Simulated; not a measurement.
Sr, configuration [Kr] 5s2. Method: scalar-relativistic Kohn-Sham, PBE, spin-polarised, spherical densities, point nucleus; computed with a radial shooting solver on a logarithmic mesh with Libxc functionals.

Unscreened Slater integrals over Kohn-Sham orbitals (cm^-1). They are taken over the spin-up orbitals. Empty in this configuration: 5p.

| integral | value |
|---|---|
| F0(5s,5s) | 45717 |
| F0(5s,4p) | 58014 |
| G1(5s,4p) | 3794.8 |
| F0(5s,4s) | 58706 |
| G0(5s,4s) | 2202.9 |
| F0(5s,3d) | 61604 |
| G2(5s,3d) | 1100.0 |
| F0(5s,5p) | 38050 |
| G1(5s,5p) | 22794 |
| F0(4p,4p) | 126380 |
| F2(4p,4p) | 66183 |
| F0(4p,4s) | 134910 |
| G1(4p,4s) | 90405 |
| F0(4p,3d) | 164760 |
| F2(4p,3d) | 35368 |
| G1(4p,3d) | 11447 |
| G3(4p,3d) | 10807 |
| F0(4p,5p) | 43641 |
| F2(4p,5p) | 7283.3 |
| G0(4p,5p) | 1443.9 |
| G2(4p,5p) | 1785.7 |
| F0(4s,4s) | 145610 |
| F0(4s,3d) | 185890 |
| G2(4s,3d) | 15307 |
| F0(4s,5p) | 43996 |
| G1(4s,5p) | 2132.5 |
| F0(3d,3d) | 402620 |
| F2(3d,3d) | 195480 |
| F4(3d,3d) | 123570 |
| F0(3d,5p) | 45452 |
| F2(3d,5p) | 2128.9 |
| G1(3d,5p) | 560.24 |
| G3(3d,5p) | 543.26 |
| F0(5p,5p) | 33542 |
| F2(5p,5p) | 17745 |

Time and hardware: the calculation behind this needed 0.22 s (wall time) on one thread (processor not recorded).
